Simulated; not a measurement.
Values are calculated unless marked as measured or tabulated.
Ionisation ladder of californium, from Cf XXIII to Cf XLIV. Each ion is in the ground configuration listed by NIST, and IE = E(next ion) - E(this ion). Code: a radial shooting solver on a logarithmic mesh with Libxc functionals. Model: scalar-relativistic Kohn-Sham, PBEsol, spin-polarised, spherical densities, finite nucleus; open shells are filled with parallel spins first (spin-orbit coupling, left out, can overturn this in heavy ions); Fermi nuclear charge, rms radius 5.84 fm (estimated from 0.836 A^(1/3) + 0.57 fm).

| species | configuration | E (hartree) | IE, Delta-SCF (eV) | -e(HOMO) (eV) | HOMO | <r> HOMO (bohr) | IE, NIST (eV) | kind | error (eV) |
|---|---|---|---|---|---|---|---|---|---|
| Cf XXIII | [Xe] 4f14 5d8 | -32738.8304 | 604.48 | 589.39 | 5d down | 0.703 | 597 | theory | +7.5 |
| Cf XXIV | [Xe] 4f14 5d7 | -32716.6163 | 635.66 | 620.48 | 5d down | 0.697 | 630 | theory | +5.7 |
| Cf XXV | [Xe] 4f14 5d6 | -32693.2563 | 667.02 | 651.78 | 5d down | 0.691 | 662 | theory | +5.0 |
| Cf XXVI | [Xe] 4f14 5d5 | -32668.7439 | 707.36 | 691.55 | 5d up | 0.685 | 695 | theory | +12.4 |
| Cf XXVII | [Xe] 4f14 5d4 | -32642.7490 | 740.14 | 724.21 | 5d up | 0.679 | 744 | theory | -3.9 |
| Cf XXVIII | [Xe] 4f14 5d3 | -32615.5494 | 773.18 | 757.15 | 5d up | 0.673 | 778 | theory | -4.8 |
| Cf XXIX | [Xe] 4f14 5d2 | -32587.1357 | 806.43 | 790.32 | 5d up | 0.668 | 814 | theory | -7.6 |
| Cf XXX | [Xe] 4f14 5d1 | -32557.5000 | 839.83 | 823.68 | 5d up | 0.662 | 847 | theory | -7.2 |
| Cf XXXI | [Xe] 4f14 | -32526.6368 | 1031.7 | 1014.5 | 5p | 0.609 | 1010 | theory | +21.7 |
| Cf XXXII | [Kr] 4d10 4f14 5s2 5p5 | -32488.7221 | 1067.8 | 1050.7 | 5p down | 0.606 | 1050 | theory | +17.8 |
| Cf XXXIII | [Kr] 4d10 4f14 5s2 5p4 | -32449.4808 | 1103.7 | 1086.7 | 5p down | 0.602 | 1090 | theory | +13.7 |
| Cf XXXIV | [Kr] 4d10 4f14 5s2 5p3 | -32408.9212 | 1148.9 | 1131.3 | 5p up | 0.598 | 1120 | theory | +28.9 |
| Cf XXXV | [Kr] 4d10 4f14 5s2 5p2 | -32366.6996 | 1186.0 | 1168.4 | 5p up | 0.594 | 1250 | theory | -64.0 |
| Cf XXXVI | [Kr] 4d10 4f14 5s2 5p1 | -32323.1162 | 1222.8 | 1205.4 | 5p up | 0.591 | 1300 | theory | -77.2 |
| Cf XXXVII | [Kr] 4d10 4f14 5s2 | -32278.1806 | 1428.4 | 1409.4 | 5s | 0.541 | 1420 | theory | +8.4 |
| Cf XXXVIII | [Kr] 4d10 4f14 5s1 | -32225.6867 | 1472.4 | 1453.2 | 5s up | 0.538 | 1470 | theory | +2.4 |
| Cf XXXIX | [Kr] 4d10 4f14 | -32171.5779 | 1751.6 | 1716.9 | 4f | 0.301 | 1620 | theory | +131.6 |
| Cf XL | [Kr] 4d10 4f13 | -32107.2080 | 1823.1 | 1787.9 | 4f down | 0.298 | 1700 | theory | +123.1 |
| Cf XLI | [Kr] 4d10 4f12 | -32040.2119 | 1895.5 | 1859.9 | 4f down | 0.296 | 1790 | theory | +105.5 |
| Cf XLII | [Kr] 4d10 4f11 | -31970.5539 | 1968.9 | 1932.8 | 4f down | 0.293 | 1880 | theory | +88.9 |
| Cf XLIII | [Kr] 4d10 4f10 | -31898.1993 | 2043.2 | 2006.7 | 4f down | 0.291 | 1960 | theory | +83.2 |
| Cf XLIV | [Kr] 4d10 4f9 | -31823.1138 | 2118.4 | 2081.5 | 4f down | 0.288 | 2050 | theory | +68.4 |

Reference values: NIST Atomic Spectra Database (exp. = measured, semi-emp. = semi-empirical, theory = theoretical value adopted there). The ionisation energy per charge of the ion left behind rises most, in proportion, at Cf XXXI ([Xe] 4f14), from 27.994 to 33.281 eV. Open shells are spherical and high-spin; term and fine-structure splittings are not resolved. Spin-orbit splitting is averaged out at the scalar-relativistic level.

Time and hardware: 23 timed runs behind this took 0.19 to 0.27 s of wall time each (median 0.23 s), on one thread (processor not recorded).
